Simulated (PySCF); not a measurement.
# `C=C1[C@@H](CC)[C@H]1[SiH2]O`, C6H12OSi

Molfile (atoms numbered from 1):
```
C6H12OSi
     RDKit          3D

 20 20  0  0  0  0  0  0  0  0999 V2000
    1.8297    1.1667    0.8609 C   0  0  0  0  0  0  0  0  0  0  0  0
    0.8355    0.9752    0.0315 C   0  0  0  0  0  0  0  0  0  0  0  0
    0.2172    0.1643   -1.0154 C   0  0  1  0  0  0  0  0  0  0  0  0
   -0.2235   -1.2562   -0.7376 C   0  0  0  0  0  0  0  0  0  0  0  0
    0.9341   -2.2329   -0.9216 C   0  0  0  0  0  0  0  0  0  0  0  0
   -0.5093    1.3646   -0.4071 C   0  0  1  0  0  0  0  0  0  0  0  0
   -1.9698    1.1820    0.7801 Si  0  0  0  0  0  4  0  0  0  0  0  0
   -1.5377    0.3949    2.1364 O   0  0  0  0  0  0  0  0  0  0  0  0
    1.8326    1.9811    1.5694 H   0  0  0  0  0  0  0  0  0  0  0  0
    2.7048    0.5360    0.8538 H   0  0  0  0  0  0  0  0  0  0  0  0
    0.5982    0.2981   -2.0248 H   0  0  0  0  0  0  0  0  0  0  0  0
   -1.0385   -1.5206   -1.4168 H   0  0  0  0  0  0  0  0  0  0  0  0
   -0.6022   -1.3294    0.2827 H   0  0  0  0  0  0  0  0  0  0  0  0
    1.7441   -1.9869   -0.2390 H   0  0  0  0  0  0  0  0  0  0  0  0
    0.6105   -3.2521   -0.7238 H   0  0  0  0  0  0  0  0  0  0  0  0
    1.3176   -2.1858   -1.9389 H   0  0  0  0  0  0  0  0  0  0  0  0
   -0.5603    2.2357   -1.0514 H   0  0  0  0  0  0  0  0  0  0  0  0
   -2.4303    2.5372    1.0980 H   0  0  0  0  0  0  0  0  0  0  0  0
   -3.0214    0.3210    0.2572 H   0  0  0  0  0  0  0  0  0  0  0  0
   -0.7364    0.6179    2.6032 H   0  0  0  0  0  0  0  0  0  0  0  0
  1  2  2  0
  2  3  1  0
  3  4  1  0
  4  5  1  0
  3  6  1  0
  6  7  1  0
  7  8  1  0
  6  2  1  0
  1  9  1  0
  1 10  1  0
  3 11  1  6
  4 12  1  0
  4 13  1  0
  5 14  1  0
  5 15  1  0
  5 16  1  0
  6 17  1  6
  7 18  1  0
  7 19  1  0
  8 20  1  0
M  END
```

Computed, not measured: PySCF 2.14.0, TDDFT BHandHLYP/def2-SVPD circular dichroism and optical rotation, one conformer, gas phase. Geometry: GFN2-xTB.

The molecule is flexible and this is one conformer; a measurement averages over conformers. States above about 8.5 eV (minus the energy of the highest occupied orbital) lie near or above the ionisation threshold and depend on the basis.

Problem. Draw the ECD and absorption spectra from the lowest 12 states, each a Gaussian of half-width 0.2 eV at 1/e height.

Solution. 
```
E (eV)  λ (nm)  Δε (L mol⁻¹ cm⁻¹)  ε (L mol⁻¹ cm⁻¹)
  6.11     203              -0.11              4.03
  6.21     200              -1.09              38.2
  6.31     197              -6.26               220
  6.41     193             -21.86               768
  6.51     190             -46.26              1630
  6.61     188             -59.22              2180
  6.71     185             -45.02              2320
  6.81     182             -17.00              4070
  6.91     179              +5.61             10800
  7.01     177             +17.47             22900
  7.11     174             +17.89             32500
  7.21     172              +7.92             29600
  7.31     170              -5.06             17300
  7.41     167             -10.97              6820
  7.51     165              -6.09              2710
  7.61     163              +6.63              2240
  7.71     161             +21.41              2750
  7.81     159             +30.30              3020
  7.91     157             +30.91              2950
  8.01     155             +27.80              3240
  8.11     153             +23.42              3710
  8.21     151             +19.80              3850
  8.31     149             +17.95              4460
  8.41     147             +13.68              5980
```
Δε uses R in velocity form, ε uses f in length form. Only the states computed contribute, so the short-wavelength end is incomplete.

Cost: the PySCF run behind this (20 atoms in its input) took 96 s on one thread of Arm Neoverse V2, with a peak memory of 1.2 GiB. The host was shared with other jobs.
